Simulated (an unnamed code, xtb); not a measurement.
One start relaxed at several levels (xtb for GFN2-xTB, else the unnamed code in def2-TZVP; the unnamed code runs restricted): isopropylamine (intended: SMILES CC(C)N), reference geometry (rough xTB geometry).

```xyz
13

C     -0.8564     0.1050     1.0925
C     -0.1246    -0.2961    -0.1854
C      0.2617     0.9369    -0.9976
N      1.0891    -1.0128     0.1801
H     -1.7632     0.6559     0.8538
H     -0.2114     0.7315     1.7038
H     -1.1278    -0.7761     1.6699
H     -0.8102    -0.9165    -0.7985
H      0.7787     0.6472    -1.9108
H      0.9265     1.5658    -0.4113
H     -0.6236     1.5066    -1.2663
H      1.5964    -1.3041    -0.6486
H      0.8647    -1.8432     0.7183
```
Charge 0, spin multiplicity 1.

Bonds are judged by distance (1.2 times the sum of covalent radii, 1.32 for bridging hydrogen, 1.5 where pieces are held stiffly; atoms across a flat four-ring of two O, N, S or halogen bridges, and doubly bridged s-block atoms, are not joined).

| level | first stationary point | lowering from it (kcal/mol) | final structure | point group | C–C bonds (Å) | C–N bonds (Å) | C–H bonds (Å) | lowest mode (cm⁻¹) | rough cost (core-s, shared machine) |
|---|---|---|---|---|---|---|---|---|---|
| GFN2-xTB | minimum | 0.0 | same bonds | Cs | 1.527 | 1.457 | 1.087 to 1.108 | 181 | - |
| PBE0-D3(BJ) | minimum | 0.0 | same bonds | Cs | 1.517 | 1.458 | 1.092 to 1.104 | 220 | 300 |

GFN2-xTB: Another start of this set ends 1.05 kcal/mol lower at this level (same bonds; that end against this one: another conformation, C–C–N–H torsions 57/61/62/179° against 60/179/180°; C1).
